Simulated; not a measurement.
`CC[SiH](F)[SiH3]` + CH₄ → `CC[SiH](C)F` + SiH₄  (formal exchange of groups at the Si–Si bond)

Computed with an electronic-structure code on PBE0-D4/def2-TZVP structures; ΔE is electronic, products minus reactants. CCSD(T)/CBS is the MP2 limit (def2-TZVPP, def2-QZVPP) plus CCSD(T) − MP2 in def2-TZVPP, frozen cores. This one scheme is used for every species. Functionals use def2-TZVPP. Each species was taken in one conformer, which may not be the lowest.

CCSD(T)/CBS gives -10.2 kJ/mol.

**Question.** Another level gave -8.3 kJ/mol. Which?
A. PBE0/def2-TZVPP
B. r2SCAN0/def2-TZVPP
C. MP2/def2-TZVPP
D. PBE-D4/def2-TZVPP

**Answer.** B. r2SCAN0 -8.3, MP2/def2-TZVPP -16.4, PBE0 -1.6, PBE-D4 3.9 kJ/mol.

Largest T1 diagnostic among the species: 0.011.

From PBE to PBE0 (25 % exact exchange), in def2-TZVPP and without D4, ΔE moves by −5.0 kJ/mol. Leaving LDA and LC-ωPBE aside and taking each functional with its dispersion term where it has one, the values, not all of them listed here, spread over 19.3 kJ/mol, from ωB97M-V to PBE-D4. LDA lies −5.8 kJ/mol from PBE without D4.

CCSD(T)/CBS has its own doubt, a few kJ/mol and more with outer-core shells, so smaller differences from it don't rank the levels.

Wall-clock times of runs on species here (5 to 14 atoms): PBE-D4/def2-TZVPP single point (4 runs), 0.3 to 3.6 s each; PBE0-D4/def2-TZVP vibrational analysis (4 runs), 1.7 s to 4.4 min each. They ran on 2 to 4 threads of AMD EPYC 9R45 or Intel Xeon Platinum 8175M (where recorded). Some hosts were shared, so the times are rough. The program was a development build.
